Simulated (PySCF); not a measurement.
What went wrong, or what changed?

The sound run of Yb(HCS2)3 (singlet in the valence; each metal's 4f electrons, 13 of them, lie in its core potential, out of spins and levels) uses PySCF 2.14.0, RKS B3LYP, Yb lcecp-1-SVP with ECP59, S def2-SVP, C def2-SVP, H def2-SVP; non-relativistic Hamiltonian with scalar-relativistic core potentials where named; density fitting; no spin-orbit coupling, grid (50, 194), threshold 1e-8 and 55 cycles at the relaxed geometry. This run, with dm0 from free metal ions and neutral atoms, differs:

```python
mol = gto.M(atom='''
Yb     0.00000    -0.00000    -0.00000
S      2.31221    -0.66558     1.36571
S      2.31220     0.66560    -1.36571
C      3.05965     0.00001    -0.00000
H      4.16132     0.00001    -0.00000
S     -0.57969     2.33522     1.36571
S     -1.73253     1.66963    -1.36571
C     -1.52984     2.64973    -0.00000
H     -2.08067     3.60380    -0.00000
S     -1.73252    -1.66964     1.36571
S     -0.57968    -2.33523    -1.36571
C     -1.52982    -2.64974     0.00000
H     -2.08065    -3.60381     0.00000''',
    basis={'Yb': 'lcecp-1-SVP', 'S': 'def2-SVP', 'C': 'def2-SVP', 'H': 'def2-SVP'},
    ecp={'Yb': 'lcecp-1-SVP'},
    charge=0, spin=1)
mf = dft.UKS(mol, xc='B3LYP')
mf.grids.atom_grid = (50, 194)  # f atoms: unpruned, at least (60, 302)
mf = mf.density_fit()  # fitting sets: Yb AutoAux, S def2-universal-JKFIT, C def2-universal-JKFIT, H def2-universal-JKFIT
mf.conv_tol = 1e-08; mf.max_cycle = 95
mf.kernel(dm0)
```

Question: What was changed, and how did it end?

Answer: The spin was changed. The program refused it. The cycle limit differs too. These settings are unsound on purpose: the numbers aren't the compound's.
```
RuntimeError: Electron number 128 and spin 1 are not consistent
Note mol.spin = 2S = Nalpha - Nbeta, not 2S+1
```

Run from Python with OMP_NUM_THREADS=4; the lines above give its settings.

An lcecp potential fixes the number of 4f electrons, so in runs with it no electron can move into or out of that shell.

One of the runs behind this, made with PySCF (13 atoms in its input), took 3.2 min on 4 threads of Arm Neoverse V1. The host was shared with other jobs.
